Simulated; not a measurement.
Program: an electronic-structure code.

Input:

```yaml
crystal:
  periodic: [false, false, false]
  atoms:
    - { symbol: Si, position_ang: [-1.825053, 0.549568, -0.746058] }
    - { symbol: C, position_ang: [-0.20724, -0.262154, -0.225231] }
    - { symbol: Sb, position_ang: [-0.391922, -1.098137, 1.805989] }
    - { symbol: Si, position_ang: [1.253736, 0.908084, -0.337119] }
    - { symbol: S, position_ang: [3.15152, -0.064765, -0.038346] }
    - { symbol: H, position_ang: [-1.723805, 1.084942, -2.139375] }
    - { symbol: H, position_ang: [-2.146228, 1.684327, 0.174828] }
    - { symbol: H, position_ang: [-2.948972, -0.435472, -0.689385] }
    - { symbol: H, position_ang: [-0.013654, -1.112954, -0.901249] }
    - { symbol: H, position_ang: [0.92475, -2.178525, 1.581153] }
    - { symbol: H, position_ang: [-1.506051, -2.308221, 1.314793] }
    - { symbol: H, position_ang: [1.075172, 2.011343, 0.6566] }
    - { symbol: H, position_ang: [1.370128, 1.48244, -1.710194] }
    - { symbol: H, position_ang: [2.974819, -0.289776, 1.282396] }
basis:
  gaussian: { orbitals: def2-SVP }
hamiltonian:
  xc: pbe0
  dispersion: d4
neb:
  order_check: false
  images: 7
  f_tol: 0.05
  max_iterations: 8
  initial_path: idpp
  final_atoms:
    - { symbol: H, position_ang: [3.02369616, -0.25965863, 1.17479895] }
    - { symbol: H, position_ang: [1.33992325, 1.17780451, -1.95106197] }
    - { symbol: H, position_ang: [1.19425045, 2.02164931, 0.3381505] }
    - { symbol: H, position_ang: [-1.53685427, -2.03551253, 1.67530951] }
    - { symbol: H, position_ang: [0.90915356, -1.9943855, 1.82092775] }
    - { symbol: H, position_ang: [-0.10614315, -1.22175436, -0.7430315] }
    - { symbol: H, position_ang: [-1.78009982, 0.87626387, -2.18874859] }
    - { symbol: H, position_ang: [-2.99591493, -0.37850305, -0.4965796] }
    - { symbol: H, position_ang: [-2.05938992, 1.79463555, 0.0410991] }
    - { symbol: S, position_ang: [3.13810542, -0.22649134, -0.17122924] }
    - { symbol: Si, position_ang: [1.27172803, 0.79275586, -0.51001285] }
    - { symbol: Sb, position_ang: [-0.34679013, -0.82944761, 1.95201068] }
    - { symbol: C, position_ang: [-0.22969413, -0.28074489, -0.17945956] }
    - { symbol: Si, position_ang: [-1.83477051, 0.53408882, -0.73337118] }
```

Run as:

```bash
$ dft run input.yaml --threads 2 --pin off --max-ram 3072MiB --backend cpu --events-out ev --progress --plain --runs-dir out
```

Q: Does this input run?

A: The input was rejected before any iteration.

```
Error: 10 input errors — fix all and re-run
  1. invalid value for `neb.final_atoms`: atom 0 is H but atom 0 of crystal.atoms is Si — the final endpoint must list the same atoms in the same order
  2. invalid value for `neb.final_atoms`: atom 1 is H but atom 1 of crystal.atoms is C — the final endpoint must list the same atoms in the same order
  3. invalid value for `neb.final_atoms`: atom 2 is H but atom 2 of crystal.atoms is Sb — the final endpoint must list the same atoms in the same order
  4. invalid value for `neb.final_atoms`: atom 3 is H but atom 3 of crystal.atoms is Si — the final endpoint must list the same atoms in the same order
  5. invalid value for `neb.final_atoms`: atom 4 is H but atom 4 of crystal.atoms is S — the final endpoint must list the same atoms in the same order
  6. invalid value for `neb.final_atoms`: atom 9 is S but atom 9 of crystal.atoms is H — the final endpoint must list the same atoms in the same order
  7. invalid value for `neb.final_atoms`: atom 10 is Si but atom 10 of crystal.atoms is H — the final endpoint must list the same atoms in the same order
  8. invalid value for `neb.final_atoms`: atom 11 is Sb but atom 11 of crystal.atoms is H — the final endpoint must list the same atoms in the same order
  9. invalid value for `neb.final_atoms`: atom 12 is C but atom 12 of crystal.atoms is H — the final endpoint must list the same atoms in the same order
 10. invalid value for `neb.final_atoms`: atom 13 is Si but atom 13 of crystal.atoms is H — the final endpoint must list the same atoms in the same order
```

Cost: the PBE0-D4/def2-SVP path search behind this (14 atoms in its input) lasted 0.03 s of wall time on 2 threads of Arm Neoverse V2. The host was shared, so the time is rough. The program was a development build.
